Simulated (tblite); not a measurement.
What does the GFN2-xTB structure of `FC[C]1C=NSN1` [radical] look like in three dimensions? (Doublet state.)

```xyz
11
C3H4FN2S angstrom
F     -1.547   -0.589   -1.604
C     -1.298   -0.639   -0.241
C      0.003   -0.004    0.079
C      1.135   -0.556    0.620
N      2.183    0.254    0.754
S      1.818    1.751    0.224
N      0.186    1.361   -0.150
H     -1.293   -1.695    0.043
H     -2.138   -0.118    0.233
H      1.239   -1.578    0.935
H     -0.283    1.816   -0.919
```

Orientation and origin are arbitrary. Atoms count from 1 in this order. The C–N distances run from 1.331 Å (C4=N5, drawn double in one of several resonance forms) to 1.396 Å (C3–N7, drawn single), a spread of 0.065 Å. Of the pairs four or more bonds apart, F1···H11 is among the closest relative to their van der Waals radii: 2.80 Å, 105 % of the sum of Bondi's values. The C–C distances run from 1.371 Å (C3–C4, drawn single in one of several resonance forms) to 1.482 Å (C2–C3, drawn single), a spread of 0.111 Å. C4 (carbon bonded to C, N and H) is planar (angles 125.3°, 118.2° and 116.5°, sum 360.0°, 0.00 Å off the plane of its three neighbours).

Bonds between heavy atoms (Å): F1–C2 1.387, C2–C3 1.482, C3–C4 1.371, C4=N5 1.331, N5–S6 1.630, S6–N7 1.719, C3–N7 1.396.

Structure optimised with GFN2-xTB, isolated species. This method treats the open shell by occupation alone, without spin polarisation.

Point group: C1 (no symmetry element, even within 0.4 Å). Its GFN2-xTB frequencies are all real (lowest 54 cm⁻¹). Torsions: F1–C2–C3–C4 -117°. 3 starts were optimised and ended at 0.00, 0.00 and 1.98 kcal/mol (GFN2-xTB); the lowest of these is shown.

One conformer stands for the species.

The numbers are calculated, not measured.

Wall-clock times with 11 atoms in the input: GFN2-xTB harmonic vibrations run, 0.23 s; GFN2-xTB geometry optimisation, 0.28 s. They ran on one thread of Arm Neoverse V2. Each time covers all that its run computed. The hosts were shared with other jobs, which can slow a run.
